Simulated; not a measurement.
`S[Si]1(S)[O][AlH]1`. The species carries charge 0 and has multiplicity 1.

Cartesian coordinates in Å:
```
S 0.2570 1.3076 2.0608
Si -0.1958 0.0201 0.4287
S -1.2513 -1.5202 1.4501
O 1.0512 -0.5350 -0.5366
Al 0.1902 0.3109 -1.8011
H 0.5116 2.3737 1.2849
H -1.0853 -2.4054 0.4532
H 0.5224 0.4483 -3.3400
```

(1) List the harmonic frequencies (cm⁻¹, unscaled) at PBE0-D4/def2-TZVP. (Best estimate.)

(2) Is this a minimum?

(3) Give the ideal-gas thermochemistry at 298.15 K and 1 bar (rigid rotor, harmonic oscillator; point group C1, symmetry number 1).

Results:

(1) The calculation gave: 116, 143, 156, 202, 232, 234, 354, 394, 441, 546, 599, 701, 705, 789, 879, 1936, 2713, 2716.

(2) Yes, all 18 modes are real.

(3) Zero-point energy 82.9 kJ/mol; H(298) − E = 106.5 kJ/mol; entropy 371.3 J/(mol·K), of which translation 170.3, rotation 120.3, vibration 80.6; G(298) − E = -4.2 kJ/mol.

Wall times of runs on this molecule (8 atoms): PBE0-D4/def2-TZVP relaxation, 36 s; PBE0-D4/def2-TZVP vibrational analysis, 2.3 min. They ran on 4 threads (processor not recorded). The program was a development build.
